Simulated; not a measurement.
Reactions of C₃H₇FSn, SMILES `C=[CH][SnH]([CH3])[F]`.

Program: an electronic-structure code. Geometries: PBE0-D4/def2-TZVP. ΔE: electronic, gas phase. CCSD(T)/CBS is the MP2 limit (def2-TZVPP, def2-QZVPP) plus CCSD(T) − MP2 in def2-TZVPP, frozen cores. This one scheme is used for every species. DFT in def2-TZVPP. Elements past krypton have def2 core potentials. For Ge, Sn outer-core shells are correlated without core-valence functions, which leaves a few kJ/mol of doubt a bond. Scalar relativity is left out up to krypton. Each species was taken in one conformer, which may not be the lowest.

```csv
reaction,MP2/CBS(def2) (kJ/mol),HF/CBS(def2) (kJ/mol),B2PLYP (kJ/mol),CCSD(T)/CBS(def2) (kJ/mol)
`C=[CH][SnH]([CH3])[F]` + `O[SiH2][S][GeH3]` → `CO[SiH2][S][GeH3]` + `C=[CH][SnH2][F]`,106,73,88,97
`C=[CH][SnH]([CH3])[F]` + `CN[SiH3]` → `C=CN(C)[SiH3]` + `[CH3][SnH2][F]`,13,12,6,14
`C=[CH][SnH]([CH3])[F]` + `NB(O)F` → `COB(N)F` + `C=[CH][SnH2][F]`,99,64,79,89
`C=[CH][SnH]([CH3])[F]` + `CCS` → `C=CSCC` + `[CH3][SnH2][F]`,17,24,13,19
`C=[CH][SnH]([CH3])[F]` + CH₃SH → `C[S][SnH]([CH3])[F]` + `C=C`,-82,-80,-79,-79
`C=[CH][SnH]([CH3])[F]` + `F[SiH3]` → `[CH3][SnH]([F])[SiH2]F` + `C=C`,-16,-22,-25,-22
```

Largest T1 diagnostic: 0.013, for `C=[CH][SnH2][F]`.

Wall-clock times of runs on species here: PBE0-D4/def2-TZVP vibrational analysis (11 runs), 7.5 s to 3.8 min each. They ran on 2 to 4 threads of various AMD EPYC and Intel Xeon processors (where recorded), plus one NVIDIA H100 GPU for one of the runs. Some shared hosts and GPUs; development build.
